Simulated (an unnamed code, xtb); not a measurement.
A geometry optimisation of CH6FSi2 with r2SCAN-D4/def2-SVP

The starting geometry of this gas-phase doublet has its atoms placed at random.

```xyz
10

C    -0.6351   -2.2295    0.0588
F     1.6630    0.5421    1.1253
Si    1.3049   -1.1607   -0.9745
Si    0.1758    0.8144    0.6987
H     1.5080    1.4650   -0.5266
H     1.1704   -0.6076    1.0332
H    -0.9178   -1.5056   -1.2227
H     0.0687    0.0880    1.9362
H    -1.5831    1.8327    0.6471
H     1.9678   -0.5422    0.1368
```

Task: One run relaxed it with r2SCAN-D4/def2-SVP. What is a likely outcome?

Result: It loosens into CH4FSi2 + H2, which stay close as a complex. Distances that change by over a tenth: Si3–Si4 (2.82 → 2.53 Å), Si3–H5 (2.67 → 1.80 Å). Contacts that open: Si3–H10 (1.43 → 4.87 Å), Si4–H6 (1.77 → 3.55 Å), Si4–H8 (1.44 → 2.49 Å). Contacts that close: C1–Si3 (2.44 → 1.99 Å), C1–Si4 (3.21 → 1.81 Å), C1–H7 (1.50 → 1.10 Å), C1–H8 (3.06 → 1.10 Å), Si4–H5 (1.92 → 1.60 Å), Si4–H9 (2.03 → 1.48 Å), H6–H10 (1.20 → 0.76 Å).

The energy falls by 15.24 eV over 52 steps:

```csv
step,E − E(last) (eV)
1,15.243
7,4.179
12,1.696
18,0.172
24,0.047
29,0.005
35,0.003
41,0.002
46,0.000
52,0.000
```

Final geometry (Å):

```xyz
10

C    -0.4643   -0.9155    0.0917
F     1.3324    1.2339    0.9749
Si   -0.0699   -0.6328   -1.8361
Si   -0.0542    0.8460    0.2210
H     0.2858    1.0541   -1.3313
H     2.8465   -0.6507    1.6213
H    -1.5044   -1.1971    0.3174
H     0.2379   -1.5989    0.5962
H    -1.0670    1.8807    0.5257
H     3.1798   -1.3232    1.7315
```

From the same start GFN2-xTB ends elsewhere, in pieces: CH3Si + FH3Si.

From so rough a start the end depends on the optimiser's path, so another program may land elsewhere. No frequencies were run, so the end isn't proven a minimum. Open shells are spin-unrestricted. Run with the unnamed code, 5.9 min on 2 threads of Arm Neoverse V1 (shared host).
